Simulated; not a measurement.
Reaction (formal exchange of groups at the Si–F bond): `N=C(S)N[SiH2]F` + `OCc1ccccc1` → `N=C(S)N[SiH2]O` + `FCc1ccccc1`

Calculated with an electronic-structure code (gas phase, PBE0-D4/def2-TZVP geometries, no zero-point term in ΔE). CCSD(T)/CBS adds triple-zeta CCSD(T) − MP2 to the extrapolated MP2 energy (def2 sets, frozen cores). Functionals use def2-TZVPP. Each species was taken in one conformer, which may not be the lowest.

`N=C(S)N[SiH2]F`:

Cartesian coordinates in Å:
```
N 0.300 -0.496 -1.382
C -0.595 0.053 -0.675
S -2.259 0.500 -1.137
N -0.330 0.337 0.643
Si 1.149 -0.183 1.381
F 2.408 0.648 0.871
H -0.006 -0.755 -2.310
H -2.057 0.412 -2.459
H -0.969 0.954 1.117
H 1.392 -1.613 1.135
H 0.967 0.142 2.815
```

`OCc1ccccc1`:

Z-matrix (Å, degrees):
```
C
C 1 1.505
O 1 1.410 2 113.8
H 1 1.094 2 109.9 3 117.8
H 1 1.098 2 109.3 3 -125.2
C 2 1.390 1 120.6 3 144.1
C 2 1.392 1 120.5 3 -36.8
H 3 0.961 1 108.0 2 -55.7
C 6 1.387 2 120.7 1 178.6
H 6 1.086 2 119.4 1 -1.7
C 7 1.386 2 120.5 1 -179.0
H 7 1.084 2 119.1 1 1.5
C 9 1.386 6 120.0 2 0.5
H 9 1.084 6 119.9 2 179.9
H 11 1.084 7 119.8 2 -179.9
H 13 1.084 9 120.2 6 179.6
```

`N=C(S)N[SiH2]O`:

Z-matrix (Å, degrees):
```
Si
N 1 1.738
O 1 1.637 2 114.2
H 1 1.483 2 107.6 3 -122.7
H 1 1.475 2 105.4 3 116.2
C 2 1.381 1 125.2 3 74.1
H 2 1.009 1 118.5 3 -93.7
H 3 0.958 1 119.0 2 -68.2
S 6 1.773 2 112.3 1 -164.5
N 6 1.268 2 128.0 1 14.9
H 9 1.340 6 93.8 2 -175.3
H 10 1.018 6 112.1 2 4.1
```

`FCc1ccccc1`:

```xyz
15

F     1.202   -2.114    1.762
C     0.508   -2.062    0.573
C     0.165   -0.655    0.189
C    -0.556   -0.428   -0.979
C    -0.887    0.861   -1.361
C    -0.499    1.939   -0.577
C     0.218    1.717    0.586
C     0.550    0.425    0.971
H     1.133   -2.530   -0.196
H    -0.400   -2.663    0.692
H    -0.863   -1.268   -1.596
H    -1.449    1.025   -2.273
H    -0.758    2.949   -0.875
H     0.524    2.554    1.204
H     1.111    0.250    1.880
```

Is it downhill or uphill in electronic energy at CCSD(T)/CBS, and by how much? (Estimate.)

The calculation gave: Uphill: ΔE = +0.57 eV.

What do these levels give: r2SCAN-D4, PBE0-D4, ωB97M-V, B2PLYP, MP2/def2-TZVPP, MP2/CBS(def2)? (Best estimate.)

Computed: r2SCAN-D4 0.53, PBE0-D4 0.52, ωB97M-V 0.52, B2PLYP 0.54, MP2/def2-TZVPP 0.59, MP2/CBS(def2) 0.60 eV.

Largest T1 diagnostic among the species: 0.014.

In def2-TZVPP, CCSD(T) changes the Hartree–Fock value by +0.05 eV (the triples alone add +0.01 eV) and MP2 changes it by +0.09 eV.

Wall-clock times of runs on species here (11 to 16 atoms): PBE0-D4/def2-TZVPP single point (4 runs), 2.5 to 12 s each on 2 to 4 threads, plus one NVIDIA H100 GPU for 2 of the runs; wB97M-V/def2-TZVPP single point (4 runs), 4 to 37 s each on 2 to 4 threads, plus one NVIDIA H100 GPU for 2 of the runs; CCSD(T)/def2-TZVPP single point (4 runs), 4.9 s to 4.3 min each on 2 to 4 threads, plus one NVIDIA H100 GPU for 3 of the runs; PBE0-D4/def2-TZVP vibrational analysis (2 runs), 9 to 10 min each on 2 to 4 threads, plus one NVIDIA H100 GPU for one of the runs. They ran on various AMD EPYC and Arm Neoverse processors. The hosts and some GPUs were shared, so the times are rough. The program was a development build.
